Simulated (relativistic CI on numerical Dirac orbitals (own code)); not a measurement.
## At XX: sensitivity of the levels to the model

Base calculation: Dirac-Coulomb-Breit CI, separate exchange-only KLI orbitals for each configuration, QED by a radiative potential, unscaled Slater integrals.

Configuration list (outside the closed core [Kr] 4d10): 4f14 5s2 5p4, 4f14 5s 5p5, 4f14 5s2 5p3 5d, 4f14 5p6, 4f14 5s 5p4 5d, 4f13 5s2 5p5, 4f14 5s2 5p3 5f, 4f14 5s 5p4 5f, 4f14 5s2 5p3 5g, 4f14 5s2 5p3 6s, 4f14 5p5 5d. Double excitations out of closed p, d and f shells are left out; levels of such configurations are missing from the list, as are those of other unlisted configurations, and high levels can miss mixing partners.

Variants: (1) P86 correlation estimate; (2) configuration mixing switched off; (3) one mean potential for all configurations. Shifts of the energy above 4f14 5s2 5p4 3P_2, in cm⁻¹, for the lowest level and the first level of each name with at least 55 % of one term (blank where a level changes its place among those of its configuration and J or its character, or is not in the variant):

```
                Level     Base   Δ(1)   Δ(2)    Δ(3)
    4f14 5s2 5p4 3P_2        0      0      0       0
    4f14 5s2 5p4 1S_0    42678     -8  -2824      -8
    4f14 5s2 5p4 3P_1   290212     +4  +1164    -160
    4f14 5s2 5p4 1D_2   310272     +8  +2417    -143
    4f14 5s2 5p4 3P_0   618807    +11  +3199    -315
4f14 5s2 5p3 5d 3P°_0   653738  +1794  -6819    -520
4f14 5s2 5p3 5d 3G°_4   950937  +1806  -5619    -441
4f14 5s2 5p3 5d 3G°_5   999930  +1805  -5382    -423
    4f13 5s2 5p5 3F_4  1045769  +3418  -9357  +17433
    4f13 5s2 5p5 3G_5  1055063  +3418  -9689  +17251
    4f13 5s2 5p5 1D_2  1071254  +3417  -9740  +17285
    4f13 5s2 5p5 3D_1  1117940  +3417  -9408  +18320
    4f13 5s2 5p5 3D_3  1361287  +3418  -9409  +20017
```

At this charge energies of transitions that change n are usually good to better than 1 %, and those within a shell (Δn = 0) to a few per cent.

Ionisation energy from the two ground configurations alone: base 492.933 eV; P86 correlation estimate 494.557 eV. The NIST ASD value (theoretical) is 510 eV. The gap of more than 2 % comes from missing correlation, or from a tabulated value that is itself an estimate.

LS names give the leading component of a level, which can be under half, so a name can repeat, a term be missing and a line seem to break the LS rules.

Time and hardware: 4 timed runs behind this took 0.55 to 1.1 s of wall time each, on one thread of Arm Neoverse V1. The hosts were shared, so the times are rough.
